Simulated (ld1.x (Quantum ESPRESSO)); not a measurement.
Building the RRKJ potential for As (Z = 33) (LDA (PZ), scalar-relativistic).

ld1.x (Quantum ESPRESSO) 7.5 input, shortened:

```
&input
   title='As', zed=33., rel=1, dft='PZ', iswitch=3,
   config='[Ar] 3d10 4s2 4p1'
 /
 &inputp
   pseudotype=2, tm=.false., lloc=-1, rcloc=1.60,
   nlcc=.true., new_core_ps=.true., rcore=1.25
 /
2
4S  1  0   2.00   0.00  1.70  1.70  0.0
4P  2  1   1.00   0.00  1.30  1.30  0.0
 &test
   configts(1)='4s2 4p1'
 /
```

(1) Does the generator finish with these settings?

Answers

(1) No. ld1.x (Quantum ESPRESSO) 7.5 stopped with "compute_phi: phi has nodes before r_c": the RRKJ expansion in Bessel functions gave a pseudo-wave with a node inside its radius. Before that it printed "This function has    1 nodes for 0 < r <    1.696".

Timing: the calculation behind this lasted 0.6 s of wall time on one thread (processor not recorded).
